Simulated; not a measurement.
The gradient vanishes at this geometry of [HfCl2(OH)]+ (point group Cs).

```xyz
5

Hf    -0.1560    -0.1419    -0.7668
Cl    -2.1179    -1.0895    -0.1082
Cl    -0.4745     2.0962    -1.0328
O      1.1184    -0.4188     0.5455
H      1.6300    -0.4462     1.3621
```
Charge +1, spin multiplicity 1.

### Question
Minimum or saddle, according to r2SCAN/def2-TZVP with def2 ECPs, unrestricted?

### Answer
Minimum. Modes (cm⁻¹): 98, 126, 163, 345, 427, 431, 494, 796, 3832. No other multiplicity that converged ends lower. At this point <S²> = 0.00. Spin–orbit coupling is left out, which matters for heavy atoms.
